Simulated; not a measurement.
Dispersion coefficients C6 (hartree bohr^6) between ground-configuration atoms and ions, from the Casimir-Polder integral (3/pi) of alpha_A(iw) alpha_B(iw). Calculated with a radial shooting solver on a logarithmic mesh with Libxc functionals: scalar-relativistic Kohn-Sham, LDA (Slater exchange, Perdew-Wang correlation), spin-polarised, spherical densities, finite nucleus; open shells are filled with parallel spins first (spin-orbit coupling, left out, can overturn this in heavy ions); Fermi nuclear charge, rms radius of each element as measured or else 0.836 A^(1/3) + 0.57 fm. Response by self-consistent Sternheimer equations with the Hartree and adiabatic LDA kernel, the relativistic mass of each level held fixed and spin-orbit coupling left out. For heavy and open-shell atoms this level of theory can miss by tens of per cent.

\begin{tabular}{lrrrrrr}
C6 & Mo & Nd+ & Ba+ & Es3+ & Se+ & Ar2+ \\ \hline
Mo & 742.2 &  &  &  &  &  \\
Nd+ & 751.1 & 771.5 &  &  &  &  \\
Ba+ & 908.6 & 939.9 & 1150 &  &  &  \\
Es3+ & 147.4 & 142.5 & 164.9 & 51.43 &  &  \\
Se+ & 233.5 & 226.6 & 267.2 & 61.75 & 87.57 &  \\
Ar2+ & 92.62 & 89.17 & 104.0 & 28.80 & 37.49 & 16.90 \\
\end{tabular}

Static polarisabilities (bohr^3): Mo ([Kr] 4d5 5s1) 71.31, Nd+ ([Xe] 4f4 6s1) 83.98, Ba+ ([Xe] 6s1) 110.6, Es3+ ([Rn] 5f10) 7.256, Se+ ([Ar] 3d10 4s2 4p3) 14.20, Ar2+ ([Ne] 3s2 3p4) 4.822. The combination rule 2 Ca Cb / ((alpha_b/alpha_a) Ca + (alpha_a/alpha_b) Cb) gives 131.4 for Es3+-Mo, against 147.4 from the integral.

Timing: 6 timed runs behind this took 0.52 to 4.4 s of wall time each (median 1.5 s), on one thread (processor not recorded).
